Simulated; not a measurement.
`C=C(Br)N[SiH3]` and `C=[C]([GeH3])Br` differ in one atom or group.

PBE0-D4/def2-TZVP geometries, multiplicity 1. Each molecule was computed in one conformer, which needn't be the lowest.

Scalar relativity is left out up to krypton.

```json
{"property": "LUMO energy (PBE0/def2-TZVPP) / eV", "`C=C(Br)N[SiH3]`": "-0.13"}
{"property": "size of the dipole moment (B3LYP/def2-TZVPP) / D", "`C=C(Br)N[SiH3]`": "1.47"}
{"property": "HOMO–LUMO gap (PBE0/def2-TZVPP) / eV", "`C=C(Br)N[SiH3]`": "6.39"}
{"property": "LUMO energy (PBE/def2-TZVPP) / eV", "`C=C(Br)N[SiH3]`": "-1.15"}
{"property": "size of the dipole moment (ωB97M-V/def2-TZVPP) / D", "`C=C(Br)N[SiH3]`": "1.42"}
{"property": "LUMO energy (ωB97M-V/def2-TZVPP) / eV", "`C=C(Br)N[SiH3]`": "1.80"}
```

(1) What does the change do to each property? (Estimate.)

Answers

(1) The calculation gave: 
| property | `C=[C]([GeH3])Br` | shift |
| --- | --- | --- |
| LUMO energy (PBE0/def2-TZVPP) / eV | -0.66 | -0.53 |
| size of the dipole moment (B3LYP/def2-TZVPP) / D | 1.42 | -0.05 |
| HOMO–LUMO gap (PBE0/def2-TZVPP) / eV | 6.83 | 0.44 |
| LUMO energy (PBE/def2-TZVPP) / eV | -1.62 | -0.47 |
| size of the dipole moment (ωB97M-V/def2-TZVPP) / D | 1.48 | 0.06 |
| LUMO energy (ωB97M-V/def2-TZVPP) / eV | 1.45 | -0.35 |

With PBE0 the HOMO falls by 0.96 eV and the LUMO falls by 0.53 eV, so the gap widens by about 0.43 eV. PBE moves the HOMO by -0.95 eV and ωB97M-V by -0.94 eV. Dipoles are sizes alone; their direction can turn.

B3LYP here is the variant with VWN-RPA as its local correlation; programs differ in this.

Spin–orbit coupling is left out; it splits and shifts lone-pair levels of the heavy atoms by tenths of an eV.

Positive LUMOs are unbound, so they and the gaps depend on the basis.

Wall times of runs on species here (9 to 11 atoms): PBE0-D4/def2-TZVPP single point (2 runs), 3.7 to 4.9 s each; wB97M-V/def2-TZVPP single point (2 runs), 13 to 18 s each; PBE0-D4/def2-TZVP relaxation (2 runs), 68 to 86 s each. They ran on 4 threads of Arm Neoverse V1. The hosts were shared, so the times are rough. The program was a development build.
